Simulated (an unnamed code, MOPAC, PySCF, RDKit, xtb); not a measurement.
Dimer: CH2O (SMILES C=O) (first 4 atoms) with GeH4 (SMILES [GeH4]); geometry from B3LYP-D3(BJ)/def2-TZVP, rigid monomers moved along the line of their centres of mass till O2···Ge5 is 4.55 Å.
(charge 0, multiplicity 1):
```xyz
9

C      0.3917    -0.2763    -0.1906
O      0.8273     0.5195     0.5945
H     -0.2521    -1.1179     0.1281
H      0.6116    -0.2092    -1.2728
Ge    -0.4287    -0.3284     4.8867
H     -0.9950    -1.3033     3.8407
H     -0.9153     1.0953     4.5939
H      1.1030    -0.3886     4.8832
H     -0.9464    -0.7631     6.2712
```

| level | interaction energy (kcal/mol) | minus MP2/CBS(aug-cc-pVDZ, aug-cc-pVTZ) + ΔCCSD(T)/aug-cc-pVDZ | cost |
|---|---|---|---|
| UFF | -0.34 | 0.20 | - |
| AM1 | 0.06 | 0.60 | - |
| PM3 | 0.29 | 0.83 | - |
| PM7 | -0.27 | 0.27 | - |
| GFN1-xTB | -2.42 | -1.87 | - |
| HF/3-21G (no counterpoise) | -0.81 | -0.27 | - |
| PBE/def2-TZVPPD | -0.33 | 0.21 | ×1 |
| r2SCAN-D3(BJ)/def2-TZVPPD | -0.51 | 0.03 | ×2 |
| B3LYP/3-21G (no counterpoise) | -0.82 | -0.28 | - |
| B3LYP/6-31G* | -0.10 | 0.44 | - |
| wB97X-V/def2-TZVPPD | -0.53 | 0.01 | ×3 |
| wB97M-V/def2-TZVPPD | -0.53 | 0.01 | ×4 |
| SCS-MP2/aug-cc-pVDZ | -0.47 | 0.08 | - |
| MP2/CBS(aug-cc-pVDZ, aug-cc-pVTZ) + ΔCCSD(T)/aug-cc-pVDZ | -0.54 | 0.00 | ×7 |

 The comparison column counts from a level with limits of its own.

The rows run from -2.42 (GFN1-xTB) to 0.29 kcal/mol (PM3). The 3 functionals in def2-TZVPPD without D3 or D4 span 0.19, from wB97X-V to PBE.

Interaction energies are E(AB) − E(A) − E(B) at the monomers' geometry in the complex; basis-set methods are counterpoise corrected. Rows marked so take none. RDKit's UFF carries no charges.

Correlated levels freeze the cores. Filled d and f shells under p-block atoms count as core. CBS: X⁻³ extrapolation of the correlation energy, Hartree–Fock from the larger set. Rows in 3-21G, 6-31G* carry no dispersion term and start afresh at each structure (6-31G* with six Cartesian d functions); the Pople sets are all-electron and without relativity. The state reached by AM1, PM3, PM7 isn't checked; PM7 holds dispersion and hydrogen-bond terms.

Run with the unnamed code with Gaussian orbitals; MOPAC for AM1, PM3, PM7 (differences of heats of formation); PySCF for 3-21G rows, 6-31G* rows, the dispersion terms; RDKit for the force fields; xtb for the GFN methods.

Costs are rough ratios of core time to PBE/def2-TZVPPD (about 11 s over the structures, on one shared machine); a dash marks a level with no comparable run of its own.
